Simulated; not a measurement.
Results of a calculation; reference values are marked as such.
Md, configuration [Rn] 5f13 7s1 6d1 (not the ground configuration). Code: a radial shooting solver on a logarithmic mesh with Libxc functionals. Model: scalar-relativistic Kohn-Sham, PBE, spin-unpolarised, spherical densities, finite nucleus; Fermi nuclear charge, rms radius 5.89 fm (estimated from 0.836 A^(1/3) + 0.57 fm).

Radial electron density D(r) = 4 pi r^2 rho(r):

r (bohr)  D(r) (e/bohr)
0.001873          71.94
0.002621          97.13
0.003668          123.2
0.005091          143.5
0.007124          151.0
0.00997           142.6
0.01384           131.0
0.01937           141.4
0.02688           180.2
0.03762           204.3
0.05264           175.7
0.07308           166.7
0.1023            200.1
0.1431            157.3
0.1986            133.1
0.278             144.5
0.3859            75.90
0.54              53.76
0.7556            43.68
1.049             24.08
1.468             12.28
2.038             4.489
2.851             1.252
3.99             0.4990
5.539            0.2071
7.751           0.06073
10.85           0.01419
15.06          0.002244

D(r) has 5 maxima, at r = 0.00701, 0.0367, 0.105, 0.251, 0.567 bohr, and minima at 0.0148, 0.0648, 0.182, 0.515 bohr, inside which lie 1.80, 10.66, 30.34, 63.60 electrons.

The run behind this took 0.21 s (wall time) on one thread (processor not recorded).
